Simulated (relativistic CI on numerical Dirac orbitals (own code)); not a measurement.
**Radial parameters of Np XCIII**

Calculated at this level of theory: Dirac equation for one electron, model QED (radiative potential, 1s self-energy scaled to tabulated hydrogen-like ionisation energies) (own radial code, finite nucleus).

Slater integrals F^k, G^k are unscaled and averaged over j, outside the closed core (none); ζ comes from projecting the Hamiltonian with its Breit term on Σ l·s of the shell.

- 2p: ζ(2p) = 2.5848e+07 cm⁻¹; <r>(2p) = 0.04805, <r^2>(2p) = 0.002849 (bohr units).
- 3p: ζ(3p) = 7.7106e+06 cm⁻¹; <r>(3p) = 0.1228, <r^2>(3p) = 0.01763 (bohr units).
- 3d: ζ(3d) = 1.1733e+06 cm⁻¹; <r>(3d) = 0.1086, <r^2>(3d) = 0.01356 (bohr units).

Averages of the first 10 configurations, taken without configuration mixing, which lowers the lowest level and can move excited configurations by several eV; other configurations of the list can lie among them:

```tsv
Configuration	Parity	States	Average energy above the lowest level (eV)
1s	even	2	0
2s	even	2	100166
2p	odd	6	103293
3s	even	2	120184
3p	odd	6	121117
3d	even	10	121810
4s	even	2	126979
4p	odd	6	127368
4d	even	10	127659
4f	odd	14	127762
```

Time and hardware: a run of the calculation behind this took 1.4 s of wall time on one thread (processor not recorded).
